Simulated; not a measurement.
Program: an electronic-structure code. Geometries: PBE0-D4/def2-TZVP. ΔE: electronic, gas phase. CBS: MP2 limit from def2 TZ/QZ plus the TZ coupled-cluster correction, frozen cores. This one scheme is used for every species. Functionals use def2-TZVPP. B3LYP here is the variant with VWN-RPA as its local correlation; programs differ in this. Scalar relativity is left out up to krypton. One conformer a species, not always the lowest.

Consider the ligand exchange at a Zn–O bond: `C[N](C)[Zn][OH]` + HCl → `C[N](C)[Zn][Cl]` + H₂O.

```
      level  ΔE (kcal/mol)
LDA (SPW92)          -20.4
   B3LYP-D4          -22.5
```

Question: What does CCSD(T)/CBS give? (An estimate is asked.)

Answer: the program gave: -23.8 kcal/mol. The listed levels differ from it by 3.4, 1.3 kcal/mol.

Largest T1 diagnostic among the species: 0.016.

From PBE to PBE0 (25 % exact exchange), in def2-TZVPP and without D4, ΔE moves by −2.7 kcal/mol. In def2-TZVPP, CCSD(T) changes the Hartree–Fock value by +6.4 kcal/mol (the triples alone add +0.7 kcal/mol) and MP2 by +6.6 kcal/mol. At CCSD(T), def2-SVP lies +1.3 kcal/mol from the extrapolated value and def2-TZVPP +1.7 kcal/mol.

CCSD(T)/CBS has its own doubt, a few kJ/mol, so smaller differences from it don't rank the levels.

Wall-clock times of runs on species here (2 to 12 atoms): CCSD(T)/def2-SVP single point (2 runs), 0.1 to 0.15 s each on 2 threads; PBE0-D4/def2-TZVP vibrational analysis (4 runs), 0.8 s to 3.8 min each on 2 to 8 threads. They ran on Arm Neoverse V1 or Arm Neoverse V2 (where recorded). Some hosts were shared, so the times are rough. The program was a development build.
